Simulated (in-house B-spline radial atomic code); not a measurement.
Ionisation energies with and without relativity, with size and susceptibility from the Dirac run. Dirac energy differences include first-order Breit, QED and recoil terms. NIST's values go from ground level to ground level; the uncertainty of those that are theory runs from under 0.1 % in few-electron ions to several per cent in heavy many-electron ones. Computed with an all-electron radial atomic-structure program (B-spline basis): non-relativistic Hartree-Fock and Dirac-Hartree-Fock, averages of the configuration (point nuclei without relativity, finite nuclei with it).

For ions that NIST doesn't list, the configuration is carried over from the isoelectronic series.

| ion | configuration | configuration after | ionisation non-relativistic (eV) | ionisation Dirac Breit and QED (eV) | tabulated value (eV) | radius at density 0.001 (bohr) | diamagnetic susceptibility (10⁻⁶ cm³/mol) |
| --- | --- | --- | --- | --- | --- | --- | --- |
| Si | [Ne] 3s2 3p2 | [Ne] 3s2 3p1 | 7.115 | 7.104 | 8.15168 | 4.464 | -25.921 |
| Rb | [Kr] 5s1 | [Ar] 3d10 4s2 4p6 | 3.742 | 3.799 | 4.177128 | 4.441 | -52.903 |
| Tc | [Kr] 4d5 5s2 | [Kr] 4d5 5s1 | 6.136 | 6.392 | 7.11938 | 4.846 | -48.727 |
| Sn | [Kr] 4d10 5s2 5p2 | [Kr] 4d10 5s2 5p1 | 6.418 | 6.366 | 7.343918 | 4.786 | -49.247 |
| Tm | [Xe] 4f13 6s2 | [Xe] 4f13 6s1 | 4.746 | 5.085 | 6.184402 | 5.191 | -62.026 |
| Os | [Xe] 4f14 5d6 6s2 | [Xe] 4f14 5d6 6s1 | 6.294 | 7.487 | 8.43823 | 4.68 | -53.882 |
| Cf | [Rn] 5f10 7s2 | [Rn] 5f10 7s1 | 4.349 | 5.193 | 6.281878 | 5.193 | -75.63 |
| Mt | [Rn] 5f14 6d7 7s2 | [Rn] 5f14 6d6 7s2 | 13.192 | 8.934 | - | 4.558 | -65.054 |
| Rg | [Rn] 5f14 6d10 7s1 | [Rn] 5f14 6d9 7s1 | 12.372 | 9.283 | - | 4.34 | -61.602 |

Timing: 36 timed runs behind this took 0.04 to 3.8 s of wall time each (median 0.54 s), on one thread (processor not recorded).
